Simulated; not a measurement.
The curium ion Cm0.75+, configuration [Rn] 5f8.25 7s1 (fractional occupations, a model configuration).

Method: scalar-relativistic Kohn-Sham, BLYP, spin-unpolarised, spherical densities, point nucleus; computed with a radial shooting solver on a logarithmic mesh with Libxc functionals.

Energy parts (hartree):
total: -31226.9579
kinetic: 37518.4679
electron-nucleus: -79769.6662
Hartree: 11535.7629
exchange-correlation: -511.5225

Orbitals (lengths in bohr, moments of r in powers of bohr; <r^-3> diverges for s and p1/2):
| orbital | occ. | eigenvalue (hartree) | <r^2> | <r^-3> | <r^4> |
|---|---|---|---|---|---|
| 1s | 2 | -4740.480 | 0.0002308 | - | 1.547e-07 |
| 2s | 2 | -901.1194 | 0.003430 | - | 0.00002074 |
| 2p | 6 | -735.9164 | 0.003148 | 57130 | 0.00001984 |
| 3s | 2 | -230.6586 | 0.02199 | - | 0.0007305 |
| 3p | 6 | -185.3112 | 0.02404 | 14090 | 0.0009044 |
| 3d | 10 | -148.7755 | 0.02010 | 1502 | 0.0007023 |
| 4s | 2 | -60.27521 | 0.1006 | - | 0.01444 |
| 4p | 6 | -45.50466 | 0.1190 | 3791 | 0.02057 |
| 4d | 10 | -31.61211 | 0.1291 | 371.3 | 0.02550 |
| 4f | 14 | -17.20913 | 0.1250 | 84.52 | 0.02740 |
| 5s | 2 | -13.68882 | 0.4197 | - | 0.2462 |
| 5p | 6 | -9.02775 | 0.5386 | 942.1 | 0.4133 |
| 5d | 10 | -4.38891 | 0.7391 | 76.36 | 0.8247 |
| 5f | 8.25 | -0.23751 | 2.237 | 7.818 | 13.92 |
| 6s | 2 | -2.06318 | 2.065 | - | 6.179 |
| 6p | 6 | -0.99160 | 3.358 | 138.9 | 17.34 |
| 7s | 1 | -0.27558 | 16.22 | - | 400.4 |

The highest occupied level is 5f at -6.463 eV. Summed over all electrons, <r^2> = 74.79 bohr^2, which gives a Langevin (diamagnetic) susceptibility term of -59.2 x 10^-6 cm^3/mol.

Timing: the run behind this took 0.16 s (wall time) on one thread (processor not recorded).
